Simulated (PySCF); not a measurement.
The PySCF input:
```python
from pyscf import gto, scf, cc

mol = gto.M(
    atom='''
N    -1.07509974    0.20433876    0.11666389
C     0.21158204    0.22817973   -0.04331831
O     1.10820948   -0.55611055   -0.09405105
H    -1.54880391   -0.69423290    0.24305677
H    -1.66441500    1.03134451    0.12637816
H     0.60374895    1.31232308   -0.17376392
''',
    basis='3-21g',
    charge=1,
    spin=1,
    verbose=3,
)

mf = scf.UHF(mol)
mf.kernel()

mycc = cc.CCSD(mf, frozen=4)
mycc.kernel()
et = mycc.ccsd_t()
print('E(CCSD(T)) = %.10f' % (mycc.e_tot + et))
mf.analyze()
```

Problem. What number of basis functions does CCSD(T)/3-21G in PySCF give?

Solution. 33

Problem. What MP2 correlation energy does CCSD(T)/3-21G give?

Solution. -0.2401 Eh

Problem. Predict the coupled-cluster correlation energy (without the perturbative part) from CCSD(T)/3-21G.

Solution. -0.2631 Eh

Problem. Estimate the SCF-reference HOMO energy that CCSD(T)/3-21G returns for this input.

Solution. -19.90 eV

Problem. Predict the SCF-reference <S^2> from CCSD(T)/3-21G.

Solution. 0.766

Problem. Estimate the nuclear repulsion energy that CCSD(T)/3-21G returns for this input.

Solution. 71.9630 Eh

With `frozen=4`, the correlation energies leave out the three 1s cores and also the lowest valence orbital of each spin, so they aren't the usual frozen-core values. All values belong to the state on which the SCF converged, which isn't shown to be the lowest.
